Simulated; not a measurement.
Gas-phase electronic energies from the program, PBE0-D4/def2-TZVP geometries. CBS: MP2 limit from def2 TZ/QZ plus the TZ coupled-cluster correction, frozen cores. This one scheme is used for every species. DFT in def2-TZVPP. For Sc outer-core shells are correlated without core-valence functions, which leaves a few kJ/mol of doubt a bond. Scalar relativity is left out up to krypton. Each species was taken in one conformer, which may not be the lowest.

Consider the ligand exchange at the Sc–N bond: `C[O][Sc]([NH2])[OH]` + HCl → `C[O][Sc]([OH])[Cl]` + NH₃.

CCSD(T)/CBS gives -124.8 kJ/mol.

**Question.** Another level gave -122.3 kJ/mol. Which?
A. BHLYP-D4/def2-TZVPP
B. RPA@PBE/def2-TZVPP
C. PBE/def2-TZVPP
D. LC-ωPBE/def2-TZVPP

**Answer.** C. PBE -122.3, LC-ωPBE -127.2, BHLYP-D4 -132.8, RPA@PBE/def2-TZVPP -117.0 kJ/mol.

Largest T1 diagnostic among the species: 0.016.

From BLYP to BHLYP (50 % exact exchange), in def2-TZVPP and without D4, ΔE moves by −11.9 kJ/mol. At CCSD(T), def2-SVP lies −7.0 kJ/mol from the extrapolated value and def2-TZVPP +1.1 kJ/mol.

CCSD(T)/CBS has its own doubt, a few kJ/mol and more with outer-core shells, so smaller differences from it don't rank the levels.

Wall times of runs on species here: PBE0-D4/def2-TZVP vibrational analysis (4 runs), 1.5 s to 3.1 min each. They ran on 2 to 4 threads of AMD EPYC 7R13 or Intel Xeon at 2.8 GHz (where recorded), plus one NVIDIA H100 GPU for one of the runs. Some shared hosts and GPUs; development build.
